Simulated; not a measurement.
The curium ion Cm3.75+, configuration [Hg] 5f(up 3.5, down 3.5) 6p(up 3, down 2.25) (fractional occupations, a model configuration).

Method: scalar-relativistic Kohn-Sham, r2SCAN, spin-polarised, spherical densities, finite nucleus; meta-GGA in the generalised Kohn-Sham scheme; Fermi nuclear charge, rms radius 5.8153 fm; computed with a radial shooting solver on a logarithmic mesh with Libxc functionals.

Energy parts (eV):
part                       energy
total                  -848995.08
kinetic                1016013.56
electron-nucleus      -2161706.09
Hartree                 310546.08
exchange-correlation    -13848.63

Orbitals (lengths in bohr, moments of r in powers of bohr; r(90%) holds 90 % of the orbital's charge):
[
 {"orbital": "1s up", "occ.": "1", "eigenvalue (eV)": "-128878.4", "<r^2>": "0.0002317", "<r^4>": "1.558e-07", "r(90%)": "0.0238", "<r>": "0.01280"},
 {"orbital": "1s down", "occ.": "1", "eigenvalue (eV)": "-128878.4", "<r^2>": "0.0002317", "<r^4>": "1.558e-07", "r(90%)": "0.0238", "<r>": "0.01280"},
 {"orbital": "2s up", "occ.": "1", "eigenvalue (eV)": "-24568.00", "<r^2>": "0.003440", "<r^4>": "0.00002087", "r(90%)": "0.0841", "<r>": "0.05370"},
 {"orbital": "2s down", "occ.": "1", "eigenvalue (eV)": "-24567.99", "<r^2>": "0.003440", "<r^4>": "0.00002087", "r(90%)": "0.0841", "<r>": "0.05370"},
 {"orbital": "2p up", "occ.": "3", "eigenvalue (eV)": "-20107.63", "<r^2>": "0.003149", "<r^4>": "0.00001987", "r(90%)": "0.0830", "<r>": "0.05065"},
 {"orbital": "2p down", "occ.": "3", "eigenvalue (eV)": "-20107.59", "<r^2>": "0.003149", "<r^4>": "0.00001987", "r(90%)": "0.0830", "<r>": "0.05065"},
 {"orbital": "3s up", "occ.": "1", "eigenvalue (eV)": "-6332.485", "<r^2>": "0.02202", "<r^4>": "0.0007329", "r(90%)": "0.204", "<r>": "0.1386"},
 {"orbital": "3s down", "occ.": "1", "eigenvalue (eV)": "-6332.470", "<r^2>": "0.02202", "<r^4>": "0.0007329", "r(90%)": "0.204", "<r>": "0.1386"},
 {"orbital": "3p up", "occ.": "3", "eigenvalue (eV)": "-5102.763", "<r^2>": "0.02403", "<r^4>": "0.0009045", "r(90%)": "0.215", "<r>": "0.1438"},
 {"orbital": "3p down", "occ.": "3", "eigenvalue (eV)": "-5102.743", "<r^2>": "0.02403", "<r^4>": "0.0009045", "r(90%)": "0.215", "<r>": "0.1438"},
 {"orbital": "3d up", "occ.": "5", "eigenvalue (eV)": "-4100.274", "<r^2>": "0.02011", "<r^4>": "0.0007041", "r(90%)": "0.203", "<r>": "0.1312"},
 {"orbital": "3d down", "occ.": "5", "eigenvalue (eV)": "-4100.251", "<r^2>": "0.02011", "<r^4>": "0.0007041", "r(90%)": "0.203", "<r>": "0.1312"},
 {"orbital": "4s up", "occ.": "1", "eigenvalue (eV)": "-1690.778", "<r^2>": "0.1007", "<r^4>": "0.01446", "r(90%)": "0.427", "<r>": "0.2988"},
 {"orbital": "4s down", "occ.": "1", "eigenvalue (eV)": "-1690.732", "<r^2>": "0.1007", "<r^4>": "0.01446", "r(90%)": "0.427", "<r>": "0.2988"},
 {"orbital": "4p up", "occ.": "3", "eigenvalue (eV)": "-1288.468", "<r^2>": "0.1187", "<r^4>": "0.02047", "r(90%)": "0.466", "<r>": "0.3233"},
 {"orbital": "4p down", "occ.": "3", "eigenvalue (eV)": "-1288.423", "<r^2>": "0.1187", "<r^4>": "0.02047", "r(90%)": "0.466", "<r>": "0.3233"},
 {"orbital": "4d up", "occ.": "5", "eigenvalue (eV)": "-905.0526", "<r^2>": "0.1289", "<r^4>": "0.02546", "r(90%)": "0.494", "<r>": "0.3349"},
 {"orbital": "4d down", "occ.": "5", "eigenvalue (eV)": "-905.0014", "<r^2>": "0.1289", "<r^4>": "0.02545", "r(90%)": "0.494", "<r>": "0.3349"},
 {"orbital": "4f up", "occ.": "7", "eigenvalue (eV)": "-508.2559", "<r^2>": "0.1251", "<r^4>": "0.02745", "r(90%)": "0.504", "<r>": "0.3276"},
 {"orbital": "4f down", "occ.": "7", "eigenvalue (eV)": "-508.2043", "<r^2>": "0.1250", "<r^4>": "0.02745", "r(90%)": "0.504", "<r>": "0.3276"},
 {"orbital": "5s up", "occ.": "1", "eigenvalue (eV)": "-412.8530", "<r^2>": "0.4228", "<r^4>": "0.2498", "r(90%)": "0.867", "<r>": "0.6152"},
 {"orbital": "5s down", "occ.": "1", "eigenvalue (eV)": "-412.7260", "<r^2>": "0.4229", "<r^4>": "0.2499", "r(90%)": "0.867", "<r>": "0.6153"},
 {"orbital": "5p up", "occ.": "3", "eigenvalue (eV)": "-286.3216", "<r^2>": "0.5392", "<r^4>": "0.4139", "r(90%)": "0.985", "<r>": "0.6933"},
 {"orbital": "5p down", "occ.": "3", "eigenvalue (eV)": "-286.2392", "<r^2>": "0.5391", "<r^4>": "0.4135", "r(90%)": "0.984", "<r>": "0.6933"},
 {"orbital": "5d up", "occ.": "5", "eigenvalue (eV)": "-157.7243", "<r^2>": "0.7360", "<r^4>": "0.8162", "r(90%)": "1.17", "<r>": "0.8051"},
 {"orbital": "5d down", "occ.": "5", "eigenvalue (eV)": "-157.6225", "<r^2>": "0.7345", "<r^4>": "0.8114", "r(90%)": "1.17", "<r>": "0.8045"},
 {"orbital": "6s up", "occ.": "1", "eigenvalue (eV)": "-91.4382", "<r^2>": "2.001", "<r^4>": "5.676", "r(90%)": "1.90", "<r>": "1.340"},
 {"orbital": "6s down", "occ.": "1", "eigenvalue (eV)": "-90.6378", "<r^2>": "1.992", "<r^4>": "5.631", "r(90%)": "1.89", "<r>": "1.337"},
 {"orbital": "6p up", "occ.": "3", "eigenvalue (eV)": "-60.1723", "<r^2>": "2.931", "<r^4>": "12.36", "r(90%)": "2.31", "<r>": "1.620"},
 {"orbital": "6p down", "occ.": "2.25", "eigenvalue (eV)": "-59.2813", "<r^2>": "2.939", "<r^4>": "12.47", "r(90%)": "2.32", "<r>": "1.622"},
 {"orbital": "5f up", "occ.": "3.5", "eigenvalue (eV)": "-40.6680", "<r^2>": "1.651", "<r^4>": "5.200", "r(90%)": "1.85", "<r>": "1.175"},
 {"orbital": "5f down", "occ.": "3.5", "eigenvalue (eV)": "-40.3277", "<r^2>": "1.641", "<r^4>": "5.150", "r(90%)": "1.85", "<r>": "1.171"}
]

The highest occupied level is 5f down at -40.328 eV. Summed over all electrons, <r^2> = 46.72 bohr^2, which gives a Langevin (diamagnetic) susceptibility term of -37 x 10^-6 cm^3/mol. Spin moment in Bohr magnetons: 0.75. The electron density at the nucleus is 9.647e+06 e/bohr^3 (large components only). The spin density at the nucleus is -15.95 e/bohr^3 (1s -2.43, 2s 1.21, 3s 1.85, 4s 1.36, 5s 4.87, 6s -22.81). The density falls to 0.001 e/bohr^3 at r = 3.32 bohr.

Timing: the calculation behind this took 0.41 s of wall time on one thread (processor not recorded).
